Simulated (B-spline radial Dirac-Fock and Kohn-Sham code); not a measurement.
Dipole and non-dipole photoemission parameters of Fl 6s

System: neutral flerovium, [Rn] 5f14 6d10 7s2 7p2 (predicted ground configuration); threshold 169.7 eV (orbital energy of the model). Calculated with a radial finite-basis atomic code, using Dirac-Hartree-Slater photoionisation with a Latter tail; cross sections with all multipoles, angular parameters from the dipole term and its interference with E2.

Input file task.json (cfg lists n, l and occupation; rrms is the nuclear radius in fm):

```json
{"items": [{
  "Z": 114,
  "q": 0,
  "cfg": [[1, 0, 2], [2, 0, 2], [2, 1, 6], [3, 0, 2], [3, 1, 6], [3, 2, 10], [4, 0, 2], [4, 1, 6], [4, 2, 10], [4, 3, 14], [5, 0, 2], [5, 1, 6], [5, 2, 10], [5, 3, 14], [6, 0, 2], [6, 1, 6], [6, 2, 10], [7, 0, 2], [7, 1, 2]],
  "A": 290,
  "rrms": 6.1036,
  "do": "xps",
  "hv": [57.1, 60, 77.9, 86.1, 108.0, 117.0, 188.0, 207.0, 285.0, 347.0, 400, 460.0, 471.0, 567.0, 600, 687.0, 773.0, 1000, 1253.6, 1260.0, 2240.0, 2620.0, 2984.4, 3610.0, 4040.0, 4680.0, 6000, 7000.0, 9251.7, 12100.0]
}]}
```

Launch: `python xray2_run.py task.json out`

For linearly polarised light dσ/dΩ = σ/(4π) [1 + β P₂(cos θ) + (δ + γ cos²θ) sin θ cos φ], with θ from the polarisation vector and φ the angle between the beam and the projection of the electron momentum on the plane normal to the polarisation.

```csv
hν (eV),σ (kb),β,γ
188,210,-0.172,0.230
207,166,-0.264,0.169
285,76.2,-0.533,0.007
347,49.6,-0.604,-0.047
400,37.3,-0.607,-0.060
460,28.5,-0.579,-0.051
471,27.3,-0.570,-0.047
567,19.5,-0.481,0.002
600,17.6,-0.446,0.025
687,13.9,-0.354,0.089
773,11.4,-0.271,0.152
1000,7.48,-0.074,0.308
1253.6,5.23,0.118,0.470
1260,5.19,0.123,0.473
2240,2.08,0.551,0.851
2620,1.62,0.655,0.931
2984.4,?,?,?
3610,0.971,0.844,1.041
4040,0.808,0.902,1.057
4680,0.634,0.972,1.055
6000,0.420,1.079,1.002
7000,0.326,1.140,0.942
9251.7,0.204,1.241,0.778
12100,0.128,1.322,0.556
```

Problem. Give the values at Ag Lα (2984.4 eV).

Solution. σ = 1.32 kb, β = 0.736, γ = 0.986.
